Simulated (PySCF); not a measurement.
Electron correlation in Ti⁺ (titanium, charge +1)

[Ar] 3d2 4s1, high-spin 4F determinant. Computed with PySCF 2.14 in aug-cc-pwCVTZ, with no relativity, point nucleus. Frozen: [Ne]; 11 electrons correlated.

```json
{"level": "CCSD", "correlation energy (mhartree)": "-361.15"}
{"level": "(T)", "correlation energy (mhartree)": "-9.32"}
{"level": "CCSD(T)", "correlation energy (mhartree)": "-370.47"}
```

Diagnostics: T1 = 0.0097, D1 = 0.0403, largest double amplitude 0.016.

Problem. Is a single reference adequate?

Solution. Yes: T1 lies below 0.03 and no double amplitude reaches 0.07.

The PySCF run behind this took 3.3 min on one thread of Arm Neoverse V1. The host was shared with other jobs. Work shared with other runs, such as the integrals, isn't counted.
